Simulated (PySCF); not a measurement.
This PySCF input asks for the NMR shieldings of `[AsH](C)[C@H]1C[SiH2]1`, C3H9AsSi; the geometry comes from GFN2-xTB.

```python
import basis_set_exchange as bse
import numpy as np
from pyscf import gto, dft
from pyscf.prop import nmr

atoms = """
C    -2.277863   -0.477921    0.175424
As   -1.220706    1.040065   -0.517484
C     0.458349    0.055763   -0.763367
C     1.778332    0.813328   -0.548736
Si    1.514499   -0.612723    0.649147
H    -3.194642   -0.120758    0.642673
H    -1.707279   -1.057821    0.899279
H    -2.556040   -1.130620   -0.652302
H    -0.851323    1.553813    0.855317
H     0.435223   -0.528245   -1.682967
H     1.679665    1.829229   -0.182935
H     2.510726    0.746554   -1.343342
H     1.145879   -0.285173    2.018237
H     2.284502   -1.825963    0.428890
"""
names = dict.fromkeys(["C", "As", "Si", "H"], "pcSseg-1")
basis = {el: gto.basis.parse(bse.get_basis(n, elements=[el], fmt="nwchem")) for el, n in names.items()}
mol = gto.M(atom=atoms, basis=basis, charge=0, verbose=0)
mf = dft.RKS(mol, xc="PBE0")
mf.grids.level = 2
mf.grids.alignment = dft.numint.BLKSIZE   # the property module wants whole blocks of grid points
mf.conv_tol = 1e-9
mf.kernel()

calc = nmr.RKS(mf)   # GIAO
C = mf.mo_coeff
Co = C[:, mf.mo_occ > 0]
resp = mf.gen_response(singlet=True, hermi=2)
def vind(x):   # induced exchange potential for any number of trial vectors
    d = np.einsum("pi,xij,qj->xpq", C, 2 * x.reshape(-1, C.shape[1], Co.shape[1]), Co, optimize=True)
    return np.einsum("xpq,pi,qj->xij", resp(d - d.transpose(0, 2, 1)), C, Co, optimize=True).ravel()
mo1, _ = nmr.rhf.solve_mo1(calc, with_cphf=vind)
sigma = calc.kernel(mo1)
for i, s in enumerate(sigma):   # ppm
    w = np.linalg.eigvalsh((s + s.T) / 2)
    print("%2d %-2s iso %8.1f  s11 %8.1f  s22 %8.1f  s33 %8.1f" % (i, mol.atom_pure_symbol(i), w.mean(), *w))
```

Q: What are the results?

A: 
```
 0 C  iso    174.9  s11    153.7  s22    179.9  s33    191.1
 1 As iso   1486.2  s11   1360.4  s22   1458.9  s33   1639.4
 2 C  iso    177.3  s11    142.5  s22    179.0  s33    210.5
 3 C  iso    185.3  s11    156.7  s22    187.8  s33    211.5
 4 Si iso    494.2  s11    362.2  s22    414.8  s33    705.7
 5 H  iso     30.6  s11     25.1  s22     26.8  s33     40.0
 6 H  iso     30.3  s11     24.6  s22     29.8  s33     36.6
 7 H  iso     30.5  s11     26.1  s22     27.4  s33     38.1
 8 H  iso     28.9  s11     22.5  s22     26.2  s33     38.1
 9 H  iso     30.7  s11     24.0  s22     28.5  s33     39.8
10 H  iso     31.2  s11     24.8  s22     29.4  s33     39.3
11 H  iso     30.6  s11     24.6  s22     25.9  s33     41.3
12 H  iso     29.3  s11     23.8  s22     27.8  s33     36.3
13 H  iso     28.8  s11     23.1  s22     25.8  s33     37.6
```

These numbers come from an equivalent density-fitted implementation of the same equations, which agrees with the script to about 0.01 ppm for H and up to a few tenths of a ppm for heavy atoms, so last digits may differ.

Relativistic effects, spin–orbit coupling among them, are left out; they matter for As and for the light atoms bonded to it.

Size and cost of the density-fitted run: 161 basis functions, 27 s wall time on 1 thread of an Arm Neoverse V1, shared host; peak memory 0.8 GiB.
